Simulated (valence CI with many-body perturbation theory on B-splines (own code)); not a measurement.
**Ds45+: calculated level list**

Calculated by configuration interaction combined with many-body perturbation theory (CI+MBPT): five valence electrons over a frozen Dirac-Fock core [Kr] 4d10 4f14, radial functions for each j: 9 s, 9 p, 8 d, 6 f, 3 g, 1 h, with the one-electron correlation potential Σ1 (screened to all orders), the two-electron term Σ2, the three-electron term Σ3, Breit, model QED; selected single and double excitations, second order for the rest, scaled by the run's own slope (own B-spline code, finite nucleus).

The last digits are not significant, and no measured levels were compared; by estimate large intervals hold to a few tenths of a per cent, small ones and those within an open d or f shell to about a per cent. The list stops below the first excitations out of the core. The start configuration was taken from a lighter ion of the sequence.

Levels 1 to 9 of 9, with energies above the lowest level, (5s^2 5p1/2^2 5p3/2) J=3/2. "Leading %" is the weight of the configuration and term that name the level; weights of strongly mixed levels are sums over their largest components and can fall short, so below about 35 % the name and the second component can differ from the true leading terms, or belong to a minority configuration. In the jj column 3d3/2^4 stands for four electrons in 3d with j = 3/2.

```json
{"No.": "1", "Configuration": "5s2.5p3", "Term": "2P°", "J": "3/2", "E (eV)": "0.00", "Leading %": "49", "Leading jj": "5s^2 5p1/2^2 5p3/2 (100 %)", "Second component": "27 % 5s2.5p3 2D°", "g": "1.339"}
{"No.": "2", "Configuration": "5s2.5p2.5d", "Term": "2D", "J": "3/2", "E (eV)": "163.08", "Leading %": "42", "Leading jj": "5s^2 5p1/2^2 5d3/2 (100 %)", "Second component": "33 % 5s2.5p2.5d 4F", "g": "0.789"}
{"No.": "3", "Configuration": "5s2.5p2.5d", "Term": "2D", "J": "5/2", "E (eV)": "209.18", "Leading %": "35", "Leading jj": "5s^2 5p1/2^2 5d5/2 (99 %)", "Second component": "19 % 5s2.5p2.5d 4D", "g": "1.200"}
{"No.": "4", "Configuration": "5s2.5p3", "Term": "4S°", "J": "3/2", "E (eV)": "231.42", "Leading %": "55", "Leading jj": "5s^2 5p1/2 5p3/2^2 (100 %)", "Second component": "44 % 5s2.5p3 2D°", "g": "1.463"}
{"No.": "5", "Configuration": "5s2.5p3", "Term": "2D°", "J": "5/2", "E (eV)": "235.68", "Leading %": "100", "Leading jj": "5s^2 5p1/2 5p3/2^2 (100 %)", "Second component": "", "g": "1.195"}
{"No.": "6", "Configuration": "5s2.5p3", "Term": "2P°", "J": "1/2", "E (eV)": "241.64", "Leading %": "100", "Leading jj": "5s^2 5p1/2 5p3/2^2 (100 %)", "Second component": "", "g": "0.658"}
{"No.": "7", "Configuration": "5s.5p4", "Term": "4P", "J": "5/2", "E (eV)": "339.66", "Leading %": "68", "Leading jj": "5s 5p1/2^2 5p3/2^2 (97 %)", "Second component": "30 % 5s.5p4 2D", "g": "1.468"}
{"No.": "8", "Configuration": "5s.5p4", "Term": "2S", "J": "1/2", "E (eV)": "352.45", "Leading %": "63", "Leading jj": "5s 5p1/2^2 5p3/2^2 (96 %)", "Second component": "24 % 5s.5p4 4P", "g": "2.031"}
{"No.": "9", "Configuration": "5s.5p4", "Term": "2P", "J": "3/2", "E (eV)": "353.31", "Leading %": "49", "Leading jj": "5s 5p1/2^2 5p3/2^2 (94 %)", "Second component": "33 % 5s.5p4 2D", "g": "1.187"}
```

The ionisation energy to 5s2.5p2 3P_0 of the next ion comes out as 1843.8 eV. All 9 levels together are meant to be complete up to 355.36 eV.

The calculation behind this took 1.8 min (wall time) on one thread of Arm Neoverse V1. The host was shared with other jobs, which can slow a run.
